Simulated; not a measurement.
All-electron atom: At27+ in [Kr] 4d10 4f12. Calculated with a radial shooting solver on a logarithmic mesh with Libxc functionals: non-relativistic Kohn-Sham, PBE, spin-polarised, spherical densities, point nucleus; open shells are filled with parallel spins first (spin-orbit coupling, left out, can overturn this in heavy ions); relativity is left out, which matters for an element this heavy.

Unscreened Slater integrals over Kohn-Sham orbitals (cm^-1). They are taken over the spin-up orbitals.

integral    value
F0(4f,4f)  521560
F2(4f,4f)  271620
F4(4f,4f)  176030
F6(4f,4f)  128380
F0(4f,4d)  505830
F2(4f,4d)  252770
F4(4f,4d)  164040
G1(4f,4d)  273000
G3(4f,4d)  183160
G5(4f,4d)  133010
F0(4f,4p)  502820
F2(4f,4p)  252990
G2(4f,4p)  204720
G4(4f,4p)  148310
F0(4d,4d)  498310
F2(4d,4d)  255650
F4(4d,4d)  173030
F0(4d,4p)  495390
F2(4d,4p)  255890
G1(4d,4p)  316790
G3(4d,4p)  202590
F0(4p,4p)  493710
F2(4p,4p)  259680

Derived for the open shells (J is the average intra-shell exchange parameter used in DFT+U). 4f: F4/F2 = 0.648, F6/F2 = 0.473, J = (286 F2 + 195 F4 + 250 F6)/6435 = 22390 cm^-1.

Time and hardware: the calculation behind this took 0.22 s of wall time on one thread (processor not recorded).
